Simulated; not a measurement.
Reactions of ClGeH₆NSi (`[NH2][GeH2][SiH2]Cl`).

Calculated with an electronic-structure code (gas phase, PBE0-D4/def2-TZVP geometries, no zero-point term in ΔE). CBS: MP2 limit from def2 TZ/QZ plus the TZ coupled-cluster correction, frozen cores. This one scheme is used for every species. DFT in def2-TZVPP. For Ge outer-core shells are correlated without core-valence functions, which leaves a few kJ/mol of doubt a bond. Scalar relativity is left out up to krypton. Each species was taken in one conformer, which may not be the lowest.

```
                                                                             reaction  B2PLYP (eV)  MP2/CBS(def2) (eV)  ωB97M-V (eV)  r2SCAN-D4 (eV)  CCSD(T)/CBS(def2) (eV)
`[NH2][GeH2][SiH2]Cl` + `[SiH3]CO[SiH2]Cl` → `Cl[SiH2][GeH2][Cl]` + `N[SiH2]OC[SiH3]`        -0.33               -0.29         -0.34           -0.33                   -0.30
            `[NH2][GeH2][SiH2]Cl` + `FC[SiH3]` → `[SiH3]C[SiH2]Cl` + `[NH2][GeH2][F]`        -2.06               -2.25         -2.07           -2.03                   -2.08
                         `[NH2][GeH2][SiH2]Cl` + CH₃OH → `CO[SiH2]Cl` + `[NH2][GeH3]`        -1.06               -1.06         -1.04           -0.99                   -1.00
           `[NH2][GeH2][SiH2]Cl` + `[SH][GeH3]` → `Cl[SiH2][S][GeH3]` + `[NH2][GeH3]`        -0.56               -0.69         -0.59           -0.57                   -0.60
            `[NH2][GeH2][SiH2]Cl` + `N[SiH2]S` → `N[SiH2][S][GeH2][NH2]` + `[SiH3]Cl`        -0.63               -0.73         -0.67           -0.64                   -0.64
      `[NH2][GeH2][SiH2]Cl` + `C[Si](O)(O)F` → `O[Si](O)(F)C[SiH2]Cl` + `[NH2][GeH3]`        -0.03               -0.11         -0.12           -0.05                   -0.07
                              `[NH2][GeH2][SiH2]Cl` + H₂ → `[NH2][GeH3]` + `[SiH3]Cl`        -0.17               -0.06         -0.13           -0.05                   -0.09
      `[NH2][GeH2][SiH2]Cl` + `S=[CH][GeH3]` → `[NH2][GeH2][CH]=S` + `Cl[SiH2][GeH3]`        -0.13               -0.14         -0.12           -0.13                   -0.13
                          `[NH2][GeH2][SiH2]Cl` + H–F → `[NH2][GeH2][F]` + `[SiH3]Cl`        -0.85               -0.71         -0.80           -0.76                   -0.69
        `[NH2][GeH2][SiH2]Cl` + `CC#C[SiH3]` → `CC#[C][GeH2][NH2]` + `[SiH3][SiH2]Cl`         0.25                0.26          0.26            0.26                    0.23
```

Largest T1 diagnostic: 0.014, for `S=[CH][GeH3]`.

Wall times of runs on species here (2 to 14 atoms): PBE0-D4/def2-TZVPP single point (25 runs), 0.05 to 6.5 s each on 2 to 4 threads, plus one NVIDIA H100 GPU for 2 of the runs; B97M-V/def2-TZVPP single point (18 runs), 0.15 to 14 s each on 2 to 4 threads; PBE0-D4/def2-TZVP relaxation (25 runs), 0.15 s to 3.7 min each on 2 to 4 threads, plus one NVIDIA H100 GPU for 3 of the runs; PBE0-D4/def2-TZVP vibrational analysis (18 runs), 0.15 s to 3.5 min each on 2 to 4 threads, plus one NVIDIA H100 GPU for one of the runs. They ran on various AMD EPYC, Arm Neoverse and Intel Xeon processors (where recorded). Some hosts and some GPUs were shared with other jobs. The program was a development build.
